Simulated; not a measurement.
**Nudged elastic band run: F2GeH4**

The input (input.yaml):

```yaml
crystal:
  periodic: [false, false, false]
  atoms:
    - { symbol: Ge, position_ang: [0.3466, 0.18561, 0.047726] }
    - { symbol: H, position_ang: [0.726085, 0.449647, 1.508734] }
    - { symbol: H, position_ang: [1.537801, -0.293646, -0.797512] }
    - { symbol: H, position_ang: [-0.433619, 1.322636, -0.620674] }
    - { symbol: F, position_ang: [-0.747967, -1.224417, 0.065527] }
    - { symbol: F, position_ang: [-2.364486, 0.087407, 1.48748] }
    - { symbol: H, position_ang: [-2.012013, -0.633336, 0.998619] }
basis:
  gaussian: { orbitals: def2-SVP }
hamiltonian:
  xc: b3lyp
neb:
  order_check: false
  images: 7
  f_tol: 0.05
  max_iterations: 60
  final_atoms:
    - { symbol: Ge, position_ang: [-0.25563711, 0.07693252, -0.84820376] }
    - { symbol: H, position_ang: [-0.53494227, -0.1067716, 3.72274177] }
    - { symbol: H, position_ang: [1.21973538, -0.09868245, -0.47620025] }
    - { symbol: H, position_ang: [-0.66639103, 1.22832994, -1.77086214] }
    - { symbol: F, position_ang: [-0.81123218, -1.40597422, -1.55842782] }
    - { symbol: F, position_ang: [-1.16305415, 0.23712179, 0.6290845] }
    - { symbol: H, position_ang: [-0.73607763, -0.03705499, 2.99176771] }
  initial_path:
    images:
      - { positions_ang: [[0.3466, 0.18561, 0.047726], [0.726085, 0.449647, 1.508734], [1.537801, -0.293646, -0.797512], [-0.433619, 1.322636, -0.620674], [-0.747967, -1.224417, 0.065527], [-2.364486, 0.087407, 1.48748], [-2.012013, -0.633336, 0.998619]] }
      - { positions_ang: [[0.25434266, 0.12882342, 0.03013208], [0.56603258, 0.36883747, 1.59825344], [1.50516307, -0.24854081, -0.75246062], [-0.51631437, 1.2883518, -0.61757152], [-0.77643297, -1.27885998, -0.05399416], [-2.23902276, 0.0773428, 1.29129266], [-1.74136721, -0.4420537, 1.19424812]] }
      - { positions_ang: [[0.16208533, 0.07203684, 0.01253815], [0.40598015, 0.28802794, 1.68777287], [1.47252515, -0.20343562, -0.70740923], [-0.59900974, 1.25406759, -0.61446904], [-0.80489895, -1.33330296, -0.17351532], [-2.11355951, 0.0672786, 1.09510532], [-1.47072142, -0.2507714, 1.38987724]] }
      - { positions_ang: [[0.06982799, 0.01525026, -0.00505577], [0.24592773, 0.20721841, 1.77729231], [1.43988722, -0.15833043, -0.66235785], [-0.68170511, 1.21978339, -0.61136656], [-0.83336492, -1.38774593, -0.29303647], [-1.98809627, 0.05721439, 0.89891798], [-1.20007563, -0.05948909, 1.58550636]] }
      - { positions_ang: [[-0.02242935, -0.04153632, -0.02264969], [0.08587531, 0.12640888, 1.86681174], [1.40724929, -0.11322523, -0.61730647], [-0.76440048, 1.18549918, -0.60826407], [-0.8618309, -1.44218891, -0.41255763], [-1.86263303, 0.04715019, 0.70273064], [-0.92942985, 0.13179321, 1.78113548]] }
      - { positions_ang: [[-0.08073129, -0.01191911, -0.22903821], [-0.06932909, 0.06811376, 2.33079425], [1.36037081, -0.10958954, -0.58202991], [-0.73989812, 1.19620687, -0.89891359], [-0.84918122, -1.43313524, -0.69902518], [-1.68773831, 0.09464309, 0.6843191], [-0.88109179, 0.08958116, 2.08379354]] }
      - { positions_ang: [[-0.13903323, 0.0176981, -0.43542672], [-0.22453348, 0.00981864, 2.79477676], [1.31349233, -0.10595384, -0.54675336], [-0.71539576, 1.20691456, -1.18956311], [-0.83653154, -1.42408157, -0.98549273], [-1.51284359, 0.14213599, 0.66590757], [-0.83275374, 0.04736911, 2.38645159]] }
      - { positions_ang: [[-0.19733517, 0.04731531, -0.64181524], [-0.37973788, -0.04847648, 3.25875926], [1.26661385, -0.10231814, -0.51147681], [-0.6908934, 1.21762225, -1.48021263], [-0.82388186, -1.4150279, -1.27196027], [-1.33794887, 0.18962889, 0.64749603], [-0.78441568, 0.00515706, 2.68910965]] }
      - { positions_ang: [[-0.25563711, 0.07693252, -0.84820376], [-0.53494227, -0.1067716, 3.72274177], [1.21973538, -0.09868245, -0.47620025], [-0.66639103, 1.22832994, -1.77086214], [-0.81123218, -1.40597422, -1.55842782], [-1.16305415, 0.23712179, 0.6290845], [-0.73607763, -0.03705499, 2.99176771]] }
```

Launched with:

```bash
$ dft run input.yaml --threads 1 --pin off --max-ram 2048MiB --backend cpu --events-out ev --progress --plain --runs-dir out
```

Output, in part (warnings, iteration lines, the closing report on the highest movable image, with atoms numbered from 0):

```
NEB end point (image 0): max|allowed force component| = 6.907e-3 eV/Å (the criterion of neb.relax_end_points is 1.000e-2)
NEB end point (image 8): max|allowed force component| = 1.434e-2 eV/Å (the criterion of neb.relax_end_points is 1.000e-2)
NEB iter   1: max|band force component| = 2.024e1 eV/Å  barrier→ = 3.4411 eV  barrier← = 3.6928 eV  Δτ_max = 0.2000 Å  (212 SCF iters)
NEB iter   2: max|band force component| = 1.637e0 eV/Å  barrier→ = 2.2222 eV  barrier← = 2.4739 eV  Δτ_max = 0.2000 Å  (203 SCF iters)
NEB iter   3: max|band force component| = 1.240e0 eV/Å  barrier→ = 1.6958 eV  barrier← = 1.9475 eV  Δτ_max = 0.2000 Å  (191 SCF iters)
NEB iter   4: max|band force component| = 1.019e0 eV/Å  barrier→ = 1.5185 eV  barrier← = 1.7702 eV  CI = image 4  Δτ_max = 0.2000 Å  (187 SCF iters)
NEB iter   5: max|band force component| = 5.052e0 eV/Å  barrier→ = 1.8472 eV  barrier← = 2.0989 eV  CI = image 4  Δτ_max = 0.1029 Å  (193 SCF iters)
NEB iter   6: max|band force component| = 5.392e-1 eV/Å  barrier→ = 1.8321 eV  barrier← = 2.0838 eV  CI = image 4  Δτ_max = 0.0495 Å  (186 SCF iters)
NEB iter   7: max|band force component| = 2.302e-1 eV/Å  barrier→ = 1.8230 eV  barrier← = 2.0747 eV  CI = image 4  Δτ_max = 0.0617 Å  (178 SCF iters)
NEB iter   8: max|band force component| = 1.075e-1 eV/Å  barrier→ = 1.8164 eV  barrier← = 2.0681 eV  CI = image 4  Δτ_max = 0.0663 Å  (178 SCF iters)
NEB iter   9: max|band force component| = 1.109e-1 eV/Å  barrier→ = 1.8106 eV  barrier← = 2.0623 eV  CI = image 4  Δτ_max = 0.0335 Å  (172 SCF iters)
NEB iter  10: max|band force component| = 1.121e-1 eV/Å  barrier→ = 1.8048 eV  barrier← = 2.0565 eV  CI = image 4  Δτ_max = 0.0335 Å  (174 SCF iters)
NEB iter  11: max|band force component| = 1.040e-1 eV/Å  barrier→ = 1.7977 eV  barrier← = 2.0494 eV  CI = image 4  Δτ_max = 0.0335 Å  (183 SCF iters)
NEB iter  12: max|band force component| = 1.037e-1 eV/Å  barrier→ = 1.7914 eV  barrier← = 2.0431 eV  CI = image 4  Δτ_max = 0.0335 Å  (179 SCF iters)
NEB iter  13: max|band force component| = 8.517e-2 eV/Å  barrier→ = 1.7843 eV  barrier← = 2.0360 eV  CI = image 4  Δτ_max = 0.0669 Å  (178 SCF iters)
NEB iter  14: max|band force component| = 9.468e-2 eV/Å  barrier→ = 1.7725 eV  barrier← = 2.0242 eV  CI = image 4  Δτ_max = 0.0672 Å  (181 SCF iters)
NEB iter  15: max|band force component| = 1.045e-1 eV/Å  barrier→ = 1.7601 eV  barrier← = 2.0119 eV  CI = image 4  Δτ_max = 0.0667 Å  (178 SCF iters)
NEB iter  16: max|band force component| = 1.161e-1 eV/Å  barrier→ = 1.7498 eV  barrier← = 2.0015 eV  CI = image 4  Δτ_max = 0.1326 Å  (176 SCF iters)
NEB iter  17: max|band force component| = 1.137e-1 eV/Å  barrier→ = 1.7369 eV  barrier← = 1.9887 eV  CI = image 4  Δτ_max = 0.1323 Å  (182 SCF iters)
NEB iter  18: max|band force component| = 1.565e-1 eV/Å  barrier→ = 1.7281 eV  barrier← = 1.9798 eV  CI = image 4  Δτ_max = 0.0671 Å  (182 SCF iters)
NEB iter  19: max|band force component| = 7.432e-2 eV/Å  barrier→ = 1.7194 eV  barrier← = 1.9711 eV  CI = image 4  Δτ_max = 0.0619 Å  (182 SCF iters)
NEB iter  20: max|band force component| = 6.141e-2 eV/Å  barrier→ = 1.7163 eV  barrier← = 1.9681 eV  CI = image 4  Δτ_max = 0.0488 Å  (181 SCF iters)
NEB iter  21: max|band force component| = 5.431e-2 eV/Å  barrier→ = 1.7145 eV  barrier← = 1.9662 eV  CI = image 4  Δτ_max = 0.0532 Å  (184 SCF iters)
NEB iter  22: max|band force component| = 3.853e-2 eV/Å  barrier→ = 1.7130 eV  barrier← = 1.9647 eV  CI = image 4  Δτ_max = 0.0276 Å  (183 SCF iters)
NEB iter  23: max|band force component| = 3.856e-2 eV/Å  barrier→ = 1.7120 eV  barrier← = 1.9637 eV  CI = image 4  Δτ_max = 0.0249 Å  (27 SCF iters)
NEB iter  24: max|band force component| = 6.022e-2 eV/Å  barrier→ = 1.7113 eV  barrier← = 1.9631 eV  CI = image 4  Δτ_max = 0.1367 Å  (27 SCF iters)
NEB iter  25: max|band force component| = 7.301e-2 eV/Å  barrier→ = 1.7110 eV  barrier← = 1.9627 eV  CI = image 4  Δτ_max = 0.0680 Å  (185 SCF iters)
NEB iter  26: max|band force component| = 9.843e-2 eV/Å  barrier→ = 1.7113 eV  barrier← = 1.9630 eV  CI = image 4  Δτ_max = 0.0336 Å  (181 SCF iters)
NEB iter  27: max|band force component| = 9.887e-2 eV/Å  barrier→ = 1.7124 eV  barrier← = 1.9641 eV  CI = image 4  Δτ_max = 0.0334 Å  (176 SCF iters)
NEB iter  28: max|band force component| = 2.029e-2 eV/Å  barrier→ = 1.7108 eV  barrier← = 1.9625 eV  CI = image 4  Δτ_max = 0.0000 Å  (345 SCF iters)
Total energy: -62006.05675120 eV, -2278.6805563919 hartree
Atom 0 at    -0.193435    -0.016208    -0.079798 Å, force     0.004232    -0.004734    -0.003869 eV/Å
Atom 1 at    -0.061481     0.853356     1.504407 Å, force    -0.004128    -0.001257     0.000717 eV/Å
Atom 2 at     1.221501    -0.587855     0.052934 Å, force     0.001490    -0.000344    -0.002800 eV/Å
Atom 3 at    -0.535273     1.277501    -0.825924 Å, force    -0.000607     0.000329     0.003793 eV/Å
Atom 4 at    -0.983096    -1.226022    -1.075443 Å, force     0.000616     0.002189     0.001836 eV/Å
Atom 5 at    -1.529477    -0.609552     1.362096 Å, force    -0.002877    -0.001626     0.002242 eV/Å
Atom 6 at    -0.866339     0.202682     1.751628 Å, force     0.001274     0.005442    -0.001919 eV/Å
Dipole moment:     0.344474     0.392372     0.141690 e Å
```

The forces met the threshold. The band force fell under the threshold earlier too, but the program's further tests of the path sent the band on. Neighbouring images differ by up to 1.8 eV, so the band resolves the path poorly. A vibrational analysis at the climbing image gives one clearly imaginary mode, 1031i cm⁻¹: a first-order saddle point. The orbitals stay closed-shell, which can raise the energy where a bond breaks towards radicals; this wasn't checked here.

Final band (atoms are numbered from 1 in the order of the input):

| image | path coordinate (Å) | energy (kcal/mol) | Ge1–H2 (Å) | F6–H7 (Å) | Ge1–F6 (Å) |
| --- | --- | --- | --- | --- | --- |
| 0 | 0.00 | 0.0 | 1.53 | 0.94 | 3.07 |
| 1 | 0.99 | 1.1 | 1.53 | 0.94 | 3.23 |
| 2 | 1.98 | 9.2 | 1.54 | 0.92 | 3.33 |
| 3 | 2.97 | 16.3 | 1.57 | 0.93 | 2.85 |
| 4 | 3.96 | 39.5 | 1.81 | 1.12 | 2.05 |
| 5 | 5.10 | -1.8 | 2.64 | 2.01 | 1.75 |
| 6 | 6.23 | -5.5 | 3.71 | 2.46 | 1.74 |
| 7 | 7.36 | -5.7 | 4.32 | 2.43 | 1.74 |
| 8 | 8.49 | -5.8 | 4.58 | 2.42 | 1.74 |

Run time: 6.4 min on 1 thread of Arm Neoverse V2, with other jobs on the host, peak memory 0.17 GiB.
